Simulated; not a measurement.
Consider the ligand exchange at a B–Br bond: `CCB(O)Br` + NH₃ → `CCB(N)O` + HBr.

Computed with an electronic-structure code on PBE0-D4/def2-TZVP structures; ΔE is electronic, products minus reactants. CBS: MP2 limit from def2 TZ/QZ plus the TZ coupled-cluster correction, frozen cores. This one scheme is used for every species. Functionals use def2-TZVPP. For Br outer-core shells are correlated without core-valence functions, which leaves a few kJ/mol of doubt a bond. Scalar relativity is left out up to krypton. Each species was taken in one conformer, which may not be the lowest.

CCSD(T)/CBS gives -15.5 kJ/mol.

Another level gave -24.1 kJ/mol. Which?
A. LC-ωPBE/def2-TZVPP
B. PBE0/def2-TZVPP
C. CAM-B3LYP/def2-TZVPP
D. MP2/def2-TZVPP

A. LC-ωPBE -24.1, PBE0 -19.8, MP2/def2-TZVPP -13.2, CAM-B3LYP -30.1 kJ/mol.

Largest T1 diagnostic among the species: 0.011.

Leaving LDA and LC-ωPBE aside and taking each functional with its dispersion term where it has one, the values, not all of them listed here, spread over 12.2 kJ/mol, from CAM-B3LYP-D4 to revPBE-D4. LDA lies −8.4 kJ/mol from PBE without D4. The D4 term adds +3.1 kJ/mol with B3LYP and +1.6 kJ/mol with PBE0; it sums over pairs of atoms, weighted by their polarisabilities, and B3LYP, whose exchange is more repulsive, gets the larger term. At CCSD(T), def2-SVP lies −15.9 kJ/mol from the extrapolated value and def2-TZVPP −3.1 kJ/mol.

B3LYP here is the variant with VWN-RPA as its local correlation; programs differ in this.

CCSD(T)/CBS has its own doubt, a few kJ/mol and more with outer-core shells, so smaller differences from it don't rank the levels.

Wall times of runs on species here (2 to 13 atoms): LC-wPBE/def2-TZVPP single point (3 runs), 0.55 to 2.5 s each; CAM-B3LYP-D4/def2-TZVPP single point (4 runs), 0.53 to 3.4 s each; CCSD(T)/def2-SVP single point (4 runs), 0.45 to 9 s each; PBE0-D4/def2-TZVP vibrational analysis (4 runs), 3.5 s to 2.5 min each. They ran on 2 to 4 threads of AMD EPYC 7R13 or Arm Neoverse V2 (where recorded). Some hosts were shared with other jobs. The program was a development build.
